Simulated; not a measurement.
Consider the ligand exchange at the Si–C bond: `C[SiH](O)BO` + NH₃ → `N[SiH](O)BO` + CH₄.

Gas-phase electronic energies from the program, PBE0-D4/def2-TZVP geometries. CCSD(T)/CBS is the MP2 limit (def2-TZVPP, def2-QZVPP) plus CCSD(T) − MP2 in def2-TZVPP, frozen cores. This one scheme is used for every species. Functionals use def2-TZVPP. B3LYP here is the variant with VWN-RPA as its local correlation; programs differ in this. One conformer a species, not always the lowest.

| level | ΔE (eV) |
| --- | --- |
| PBE-D4 | -0.65 |
| PBE0-D4 | -0.66 |
| B3LYP-D4 | -0.73 |
| r2SCAN | -0.70 |
| HF/def2-TZVPP | -0.77 |
| CCSD/def2-TZVPP | -0.70 |
| HF/def2-QZVPP | -0.78 |
| HF/CBS(def2) | -0.78 |

(1) What does CCSD(T)/CBS give? (Estimate.)

Largest T1 diagnostic among the species: 0.013.

Answers

(1) Computed: -0.70 eV. The listed levels differ from it by 0.05, 0.04, -0.03, 0.00, -0.07, 0.00, -0.08, -0.08 eV.

In def2-TZVPP, CCSD(T) changes the Hartree–Fock value by +0.08 eV (the triples alone add +0.01 eV) and MP2 changes it by +0.05 eV.

CCSD(T)/CBS has its own doubt, a few kJ/mol and more with outer-core shells, so smaller differences from it don't rank the levels.

Wall times of runs on species here (4 to 12 atoms): PBE0-D4/def2-TZVPP single point (4 runs), 0.25 to 3 s each; CCSD(T)/def2-TZVPP single point (4 runs), 0.55 s to 3.1 min each. They ran on 2 to 4 threads of various AMD EPYC and Arm Neoverse processors (where recorded). Some hosts were shared, so the times are rough. The program was a development build.
